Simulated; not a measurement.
All-electron atom: the dubnium ion Db8+ in [Hg] 5f11 6p5 6d1 (not the ground configuration).

All-electron calculation, scalar-relativistic Kohn-Sham, BLYP, spin-polarised, spherical densities, finite nucleus; open shells are filled with parallel spins first (spin-orbit coupling, left out, can overturn this in heavy ions); Fermi nuclear charge, rms radius 5.96 fm (estimated from 0.836 A^(1/3) + 0.57 fm). Program: a radial shooting solver on a logarithmic mesh with Libxc functionals.

Energy parts (hartree):
part                        energy
total                  -39431.5958
kinetic                 49636.4261
electron-nucleus      -102355.2273
Hartree                 13887.0381
exchange-correlation     -599.8328

Orbitals (lengths in bohr, moments of r in powers of bohr):
| orbital | occ. | eigenvalue (hartree) | <r> | <1/r> |
|---|---|---|---|---|
| 1s up | 1 | -5944.884 | 0.01105 | 159.7 |
| 1s down | 1 | -5944.882 | 0.01105 | 159.7 |
| 2s up | 1 | -1177.103 | 0.04635 | 37.73 |
| 2s down | 1 | -1177.099 | 0.04635 | 37.73 |
| 2p up | 3 | -923.6693 | 0.04520 | 28.72 |
| 2p down | 3 | -923.6645 | 0.04520 | 28.72 |
| 3s up | 1 | -312.9137 | 0.1202 | 13.66 |
| 3s down | 1 | -312.8877 | 0.1202 | 13.66 |
| 3p up | 3 | -244.5506 | 0.1279 | 11.20 |
| 3p down | 3 | -244.5224 | 0.1278 | 11.20 |
| 3d up | 5 | -197.1181 | 0.1173 | 10.19 |
| 3d down | 5 | -197.0945 | 0.1173 | 10.19 |
| 4s up | 1 | -89.21980 | 0.2572 | 5.992 |
| 4s down | 1 | -89.20059 | 0.2572 | 5.991 |
| 4p up | 3 | -67.01861 | 0.2835 | 5.040 |
| 4p down | 3 | -67.00224 | 0.2835 | 5.040 |
| 4d up | 5 | -48.94297 | 0.2927 | 4.533 |
| 4d down | 5 | -48.92445 | 0.2926 | 4.533 |
| 4f up | 7 | -31.27784 | 0.2804 | 4.189 |
| 4f down | 7 | -31.25101 | 0.2803 | 4.189 |
| 5s up | 1 | -24.94730 | 0.5145 | 2.809 |
| 5s down | 1 | -24.87172 | 0.5141 | 2.813 |
| 5p up | 3 | -17.68402 | 0.5869 | 2.356 |
| 5p down | 3 | -17.59384 | 0.5864 | 2.359 |
| 5d up | 5 | -11.28241 | 0.6670 | 2.005 |
| 5d down | 5 | -11.18355 | 0.6663 | 2.007 |
| 6s up | 1 | -7.34111 | 1.058 | 1.275 |
| 6s down | 1 | -7.23266 | 1.059 | 1.274 |
| 6p up | 3 | -5.35431 | 1.267 | 1.033 |
| 5f up | 7 | -5.32982 | 0.8288 | 1.562 |
| 6p down | 2 | -5.25018 | 1.271 | 1.030 |
| 5f down | 4 | -5.22344 | 0.8282 | 1.564 |
| 6d up | 1 | -3.59214 | 1.587 | 0.8074 |
| 6d down | 0 | -3.50679 | 1.605 | 0.7976 |
| 7s up | 0 | -3.19745 | 2.067 | 0.6331 |
| 7s down | 0 | -3.15055 | 2.093 | 0.6229 |
| 7p up | 0 | -2.55987 | 2.431 | 0.5350 |
| 7p down | 0 | -2.53316 | 2.457 | 0.5277 |

The highest occupied level is 6d up at -97.747 eV. The spin density at the nucleus is -93.12 e/bohr^3 (1s -6.68, 2s -5.07, 3s -29.23, 4s 33.00, 5s -84.93, 6s -0.20). Summed over all electrons, <r^2> = 34.24 bohr^2, which gives a Langevin (diamagnetic) susceptibility term of -27.1 x 10^-6 cm^3/mol. The density falls to 0.001 e/bohr^3 at r = 2.80 bohr. The electron density at the nucleus is 2.138e+07 e/bohr^3 (large components only). Spin moment in Bohr magnetons: 5.

The run behind this needed 0.47 s on one thread (processor not recorded).
